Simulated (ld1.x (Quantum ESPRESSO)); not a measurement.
## Pseudopotential generation for Cr: TM, LDA (PZ), scalar-relativistic.

```json
{"Element": "Cr (Z = 24)", "Generator": "ld1.x (Quantum ESPRESSO) 7.5", "Type": "norm-conserving Troullier–Martins (Kleinman–Bylander form)", "Functional": "LDA (PZ)", "Relativity": "scalar-relativistic", "Frozen core": "[Ne]", "Valence charge": "14", "Reference configuration": "3s2 3p6 3d5 4s1 4p0", "Partial waves": "3s (bound): rc 1.10 bohr; 3d (bound): rc 1.80 bohr; 3p (bound): rc 1.25 bohr", "Local potential": "the p channel", "Core correction": "Bessel-smoothed model core inside 1.00 bohr"}
```

Occupied shells without a wave of their own: 4s. They enter only through the test configuration that unscreens the potential, and ld1.x also counts them in the model core charge.

All-electron outer shells of the reference configuration (LDA (PZ), scalar-relativistic, ld1.x):

```json
{"shell": "2s", "level (eV)": "-665.48", "outermost node (bohr)": "0.09", "outermost maximum (bohr)": "0.24"}
{"shell": "2p", "level (eV)": "-560.31", "outermost node (bohr)": "–", "outermost maximum (bohr)": "0.20"}
{"shell": "3s", "level (eV)": "-73.56", "outermost node (bohr)": "0.36", "outermost maximum (bohr)": "0.78"}
{"shell": "3p", "level (eV)": "-45.35", "outermost node (bohr)": "0.33", "outermost maximum (bohr)": "0.80"}
{"shell": "4s", "level (eV)": "-4.20", "outermost node (bohr)": "1.12", "outermost maximum (bohr)": "2.74"}
{"shell": "3d", "level (eV)": "-3.13", "outermost node (bohr)": "–", "outermost maximum (bohr)": "0.84"}
{"shell": "4p", "level (eV)": "-1.08", "outermost node (bohr)": "1.25", "outermost maximum (bohr)": "3.85"}
```

What the tests gave:

| Item | Value |
| --- | --- |
| Cutoffs needed | 110 Ry and 160 Ry (the cutoffs (Ry, on a coarse ladder) from which the occupation-weighted sum of valence levels, in a spherical-Bessel basis at the reference potential, stays within 10 and 1 mRy of its value at 400 Ry) |
| Ghost test | no extra level below or beside the all-electron valence levels (s, d, p, f tested) (spherical-Bessel basis up to 400 Ry, 20 bohr box) |
| Largest excitation error | -846 meV (all-electron minus pseudo) for 3s2 3p6 3d3 4s0 4p0, out of 7 test configurations |

ld1.x takes every shell without a wave as core, so the model core holds the 4s electrons as well and exchange and correlation see them twice. This cancels in the reference configuration, but the file is broken for other ones, and its errors say nothing about a proper core correction.

Generation and tests took about 2.3 s on one core of a shared server CPU.
